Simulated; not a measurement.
Cu(C2H4)Cl (C₂H₄ClCu). Charge 0, multiplicity 1. Geometry PBE-D4/def2-SVP.

```
atom   x (Å)   y (Å)   z (Å)
 Cu1  -1.035  -0.334  -0.569
  C2   0.784  -0.478   0.319
  C3   0.362   0.846   0.310
  H4   0.643  -1.117   1.208
  H5   1.473  -0.863  -0.452
  H6   0.704   1.550  -0.468
  H7  -0.126   1.297   1.192
 Cl8  -2.805  -0.901  -1.541
```

Estimate the orbital energies around the gap (eV) with HF/def2-TZVP, PBE-D4/def2-SVP, r2SCAN-D4/def2-TZVPD, PBE0-D4/def2-TZVPD, ωB97M-V/def2-TZVP.


```tsv
orbital	HF/def2-TZVP	PBE-D4/def2-SVP	r2SCAN-D4/def2-TZVPD	PBE0-D4/def2-TZVPD	ωB97M-V/def2-TZVP
HOMO−5	-14.55	-7.20	-7.85	-9.45	-11.86
HOMO−4	-14.23	-6.57	-7.16	-9.08	-11.61
HOMO−3	-12.25	-6.56	-7.15	-8.98	-11.38
HOMO−2	-10.84	-6.17	-6.62	-7.93	-10.22
HOMO−1	-10.21	-5.87	-6.59	-7.51	-9.62
HOMO	-10.17	-5.54	-6.26	-7.39	-9.56
LUMO	1.43	-2.76	-2.93	-2.19	-0.06
LUMO+1	2.36	-0.46	-0.41	-0.27	1.42
LUMO+2	4.02	1.20	0.15	0.31	3.02
LUMO+3	4.31	1.28	0.57	0.42	3.21
LUMO+4	4.44	1.55	0.86	0.86	3.30
LUMO+5	5.39	1.77	1.31	1.39	4.46
```

Run times: 5 timed runs behind this (inputs of 8 atoms) took 1 to 7 s of wall time each (median 2.9 s), on 4 threads of Arm Neoverse V2. For example: PBE-D4/def2-SVP single point, 1 s; wB97M-V/def2-TZVP single point, 7 s. This isn't a like-for-like benchmark. The hosts were shared, so the times are rough. The program was a development build.
